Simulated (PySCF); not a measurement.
# Computed data sheet: 3-methylbenzaldehyde (`Cc1cccc(C=O)c1`)

Compound: 3-methylbenzaldehyde, C8H8O.
Cartesian coordinates in Å at the PBE0-D3(BJ)/def2-SVP level; atoms count from 1:
```
atom  x, y, z in Å
C1    -2.4057   -1.1326   -0.0199
C2    -1.1244   -0.3499   -0.0309
C3    -1.1154    1.0207   -0.3198
C4     0.0754    1.7495   -0.3621
C5     1.2881    1.1198   -0.1128
C6     1.2997   -0.2483    0.1825
C7     2.5800   -0.9364    0.4570
O8     3.6613   -0.4042    0.4438
C9     0.1028   -0.9687    0.2224
H10   -2.3261   -2.0278    0.6128
H11   -3.2458   -0.5264    0.3483
H12   -2.6681   -1.4709   -1.0360
H13   -2.0637    1.5295   -0.5145
H14    0.0477    2.8178   -0.5886
H15    2.2380    1.6581   -0.1344
H16    2.4771   -2.0288    0.6874
H17    0.1335   -2.0374    0.4584
```

Structural features include: aldehyde and benzene ring.

From PBE0-D3(BJ)/def2-SVP geometry optimisation, gas phase (PySCF):

```yaml
Rotational_constants_A_B_C: 3.581, 1.128, 0.862 GHz
```

From PBE0/def2-SVPD ground state and vertical TDDFT (core frozen in the response) (PySCF):

```yaml
Dipole_moment: 3.93 D
HOMO_energy: -7.44 eV
LUMO_energy: -1.90 eV
HOMO–LUMO_gap: 5.54 eV
Lowest_singlet_excitation: 3.74 eV (332 nm, f = 0.000)
Static_isotropic_polarisability: 98.2 au
Electronic_spatial_extent_⟨r²⟩_about_the_centre_of_nuclear_charge: 1305 bohr²
```

Monoisotopic mass from the formula: 120.0575 u.

No computed singlet falls in the visible range (750 to 380 nm, 1.65 to 3.26 eV); S1 lies 0.48 eV above its blue end. The largest Löwdin shares of the LUMO are 0.21 on C7, 0.20 on O8, 0.13 on C3 and 0.12 on C6. The principal polarisabilities are 57.3, 105.0 and 132.4 au; their mean is the isotropic value. S1 lies 1.80 eV below the HOMO–LUMO gap; its leading configuration is HOMO−1→LUMO, weight 0.95. The dipole matches unit charges of opposite sign 0.82 Å apart (1 e·Å = 4.8032 D).

For the geometry optimisation (PBE0-D3(BJ)/def2-SVP), cost: about 2.7 min of CPU time on one thread; the machine was shared, so the figure is rough.

One conformer stands for the species.
